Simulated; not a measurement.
Sn2+, configuration [Kr] 4d10 5s2. All-electron calculation, Dirac Kohn-Sham, HCTH/407, spin-unpolarised, spherical densities, finite nucleus; Fermi nuclear charge, rms radius 4.6519 fm. Program: a radial shooting solver on a logarithmic mesh with Libxc functionals.

Unscreened Slater integrals over Kohn-Sham orbitals (hartree). Large and small components are both included.

\begin{tabular}{lr}
integral & value \\ \hline
F0(5s1/2,5s1/2) & 0.40642 \\
F0(5s1/2,4d5/2) & 0.49651 \\
G2(5s1/2,4d5/2) & 0.070100 \\
F0(5s1/2,4d3/2) & 0.49742 \\
G2(5s1/2,4d3/2) & 0.067792 \\
F0(5s1/2,4p3/2) & 0.50927 \\
G1(5s1/2,4p3/2) & 0.034505 \\
F0(4d5/2,4d5/2) & 0.83178 \\
F2(4d5/2,4d5/2) & 0.41726 \\
F4(4d5/2,4d5/2) & 0.27457 \\
F0(4d5/2,4d3/2) & 0.83692 \\
F2(4d5/2,4d3/2) & 0.41980 \\
G2(4d5/2,4d3/2) & 0.41949 \\
G4(4d5/2,4d3/2) & 0.27610 \\
F0(4d5/2,4p3/2) & 0.90752 \\
F2(4d5/2,4p3/2) & 0.45565 \\
G1(4d5/2,4p3/2) & 0.57839 \\
G3(4d5/2,4p3/2) & 0.35587 \\
F0(4d3/2,4d3/2) & 0.84217 \\
F2(4d3/2,4d3/2) & 0.42248 \\
F0(4d3/2,4p3/2) & 0.91419 \\
F2(4d3/2,4p3/2) & 0.46024 \\
G1(4d3/2,4p3/2) & 0.58501 \\
G3(4d3/2,4p3/2) & 0.36018 \\
F0(4p3/2,4p3/2) & 1.0070 \\
F2(4p3/2,4p3/2) & 0.52804 \\
\end{tabular}

The run behind this took 0.19 s (wall time) on one thread (processor not recorded).
